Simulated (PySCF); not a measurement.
Isomers C₆H₁₁NSi₂:

A. `[SiH3]N([SiH3])[C@@]12[C@@H]3[C@H]4[C@@H]3[C@@H]1[C@H]42`
B. SMILES N#C[Si@@H](/C=C/[SiH3])C1CC1
C. SMILES N[SiH2][SiH2]c1ccccc1
D. `CC#CC#CCN([SiH3])[SiH3]`

Spectrum 1. 13C{1H} NMR (computed): δ 55.9 (C), 39.2 (CH), 37.1 (CH), 25.9 (CH).

Spectrum 2. 13C{1H} NMR (computed): δ 80.7 (C), 77.6 (C), 76.4 (C), 71.0 (C), 42.4 (CH2), 5.4 (CH3).

Spectrum 3. 13C{1H} NMR (computed): δ 159.8 (CH), 152.1 (CH), 125.5 (C), 4.0 (CH2), 3.7 (CH2), -5.4 (CH).

Spectrum 4. 13C{1H} NMR (computed): δ 141.8 (CH), 135.0 (C), 134.8 (CH), 133.8 (CH).

PySCF 2.14 calculation with PBE0-D3(BJ)/def2-SVP geometry and NMR shieldings at PBE0/pcSseg-1/GIAO; in vacuum, one averaged value for each set of equivalent atoms, relativity neglected, one computed conformer.

Chemical shifts δ = σref − σ; 13C vs TMS, all at this level. Shifts are as computed. Against solution values, carbons near 30 ppm lie about +2 ppm off and those near 130 ppm about +5 ppm. Of 1211 compounds with measured shifts, 218 miss one by over three times the rms of a fit or turn the order of signals round; such compounds aren't used in these exercises.

Question: Match each spectrum to its structure.

Answer: 1–A, 2–D, 3–B, 4–C.

- Spectrum 1 (A): 4 13C signals; δC 55.9 is a three-membered-ring carbon; δC 39.2 is a three-membered-ring carbon.
- Spectrum 2 (D): 6 13C signals; δC 80.7 is an alkyne carbon; δC 77.6 is an alkyne carbon.
- Spectrum 3 (B): 6 13C signals; δC 159.8 is an alkene CH; δC 152.1 is an alkene CH.
- Spectrum 4 (C): 4 13C signals; δC 134.8 is an aromatic CH; δC 133.8 is an aromatic CH.

Timing: 4 timed runs behind this (PBE0/pcSseg-1 NMR shielding; inputs of 20 atoms) took 25 to 56 s of wall time each, on one thread of AMD EPYC 9B45 or Arm Neoverse V1. The hosts were shared with other jobs.
